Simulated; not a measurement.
C4H6Se can be A, `CC(C)=C=[Se]`, or B, `C/C=C1/C[Se]1`.

Program: an electronic-structure code. Geometries: PBE0-D4/def2-TZVP. ΔE: electronic, gas phase. CBS: MP2 limit from def2 TZ/QZ plus the TZ coupled-cluster correction, frozen cores. DFT in def2-TZVPP. B3LYP here is the variant with VWN-RPA as its local correlation; programs differ in this. For Se outer-core shells are correlated without core-valence functions, which leaves a few kJ/mol of doubt a bond. Scalar relativity is left out up to krypton.

A:

```xyz
11

C    -0.2834   -0.2768    1.3188
C     0.2182   -0.1595   -0.0924
C    -0.4622    0.8211   -1.0045
C     1.2153   -0.8873   -0.5127
Se    2.5158   -1.8375   -1.0606
H    -1.3394   -0.5654    1.3208
H     0.2777   -1.0155    1.8898
H    -0.2042    0.6890    1.8286
H    -1.5254    0.5763   -1.0954
H    -0.0220    0.8230   -2.0008
H    -0.3905    1.8325   -0.5916
```

B:

```xyz
11

C    -1.315    1.238   -0.325
C    -0.356    0.143   -0.632
C     0.473   -0.405    0.233
C     1.503   -1.386    0.455
Se    0.998   -0.304    2.049
H    -2.344    0.927   -0.528
H    -1.246    1.535    0.723
H    -1.120    2.117   -0.946
H    -0.330   -0.240   -1.650
H     1.228   -2.434    0.531
H     2.507   -1.191    0.092
```

Q: Which is lower in electronic energy at CCSD(T)/CBS, and by how much? (Best estimate.)

A: Computed: A, by 0.7 kcal/mol.

Q: Give E(B) − E(A) in kcal/mol with B3LYP, PBE0-D4, HF/def2-TZVPP, ωB97M-V, CCSD(T)/def2-TZVPP, PBE-D4, B2PLYP. (Estimate.)

A: Computed: B3LYP 2.8, PBE0-D4 -1.4, HF/def2-TZVPP 3.4, ωB97M-V -0.2, CCSD(T)/def2-TZVPP 1.2, PBE-D4 -0.1, B2PLYP 2.5. The order is the other way round with PBE0-D4, ωB97M-V, PBE-D4.

Largest T1 diagnostic: 0.015.

In def2-TZVPP, CCSD(T) changes the Hartree–Fock value by −2.2 kcal/mol (the triples alone add +0.4 kcal/mol) and MP2 changes it by −4.0 kcal/mol. From PBE to PBE0 (25 % exact exchange), in def2-TZVPP and without D4, E(B) − E(A) moves by −1.3 kcal/mol.

Wall times of runs on species here (11 atoms): PBE-D4/def2-TZVPP single point (2 runs), 2.9 to 3 s each; PBE0-D4/def2-TZVPP single point (2 runs), 3.4 to 3.9 s each; wB97M-V/def2-TZVPP single point (2 runs), 13 to 15 s each; PBE0-D4/def2-TZVP relaxation (2 runs), 19 to 37 s each; CCSD(T)/def2-TZVPP single point (2 runs), 4.1 to 4.8 min each. They ran on 4 threads of Arm Neoverse V1. The hosts were shared with other jobs. The program was a development build.
